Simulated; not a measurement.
Reactions of CH8GeO2Si (`C[SiH](O)[GeH2][OH]`).

Program: an electronic-structure code. Geometries: PBE0-D4/def2-TZVP. ΔE: electronic, gas phase. CBS: MP2 limit from def2 TZ/QZ plus the TZ coupled-cluster correction, frozen cores. This one scheme is used for every species. Functionals use def2-TZVPP. Elements past krypton have def2 core potentials. For Ge, I, In, Se outer-core shells are correlated without core-valence functions, which leaves a few kJ/mol of doubt a bond. Scalar relativity is left out up to krypton. Each species was taken in one conformer, which may not be the lowest.

| reaction | ωB97M-V (eV) | CCSD/CBS(def2) (eV) | B2PLYP (eV) | PBE0-D4 (eV) | CCSD(T)/CBS(def2) (eV) |
| --- | --- | --- | --- | --- | --- |
| `C[SiH](O)[GeH2][OH]` + HI → `C[SiH](O)I` + `[OH][GeH3]` | -0.99 | -1.01 | -0.98 | -0.94 | -1.00 |
| `C[SiH](O)[GeH2][OH]` + `C[SeH]` → `C[Se][GeH2][OH]` + `C[SiH2]O` | -0.67 | -0.67 | -0.69 | -0.62 | -0.68 |
| `C[SiH](O)[GeH2][OH]` + silanol → `[OH][GeH2][O][SiH3]` + `C[SiH2]O` | -0.57 | -0.59 | -0.62 | -0.43 | -0.57 |
| `C[SiH](O)[GeH2][OH]` + H₂S → `[OH][GeH2][SH]` + `C[SiH2]O` | -0.55 | -0.54 | -0.58 | -0.50 | -0.53 |
| `C[SiH](O)[GeH2][OH]` + CH₃NH₂ → `CN[SiH](C)O` + `[OH][GeH3]` | -0.72 | -0.69 | -0.70 | -0.59 | -0.68 |
| `C[SiH](O)[GeH2][OH]` + `[OH][In]([F])[SH]` → `C[O][In]([F])[SH]` + `O[SiH2][GeH2][OH]` | 1.18 | 1.16 | 1.12 | 1.17 | 1.17 |
| `C[SiH](O)[GeH2][OH]` + `N[SiH](O)Cl` → `[OH][GeH2][NH][SiH](O)Cl` + `C[SiH2]O` | -0.34 | -0.34 | -0.34 | -0.23 | -0.35 |
| `C[SiH](O)[GeH2][OH]` + `CC(F)S` → `CSC(C)F` + `O[SiH2][GeH2][OH]` | 0.56 | 0.55 | 0.54 | 0.55 | 0.54 |
| `C[SiH](O)[GeH2][OH]` + `O[SiH](O)O` → `C[SiH](O)O[SiH](O)O` + `[OH][GeH3]` | -1.44 | -1.43 | -1.42 | -1.27 | -1.40 |
| `C[SiH](O)[GeH2][OH]` + H–F → `[OH][GeH2][F]` + `C[SiH2]O` | -0.79 | -0.72 | -0.85 | -0.61 | -0.69 |

Largest T1 diagnostic: 0.016, for `C[O][In]([F])[SH]`.

Wall-clock times of runs on species here (2 to 15 atoms): PBE0-D4/def2-TZVPP single point (24 runs), 0.15 to 9 s each on 2 to 4 threads, plus one NVIDIA H100 GPU for 3 of the runs; PBE0-D4/def2-TZVP vibrational analysis (16 runs), 1.2 s to 4.3 min each on 2 to 4 threads. They ran on various AMD EPYC, Arm Neoverse and Intel Xeon processors (where recorded). Some hosts and some GPUs were shared with other jobs. The program was a development build.
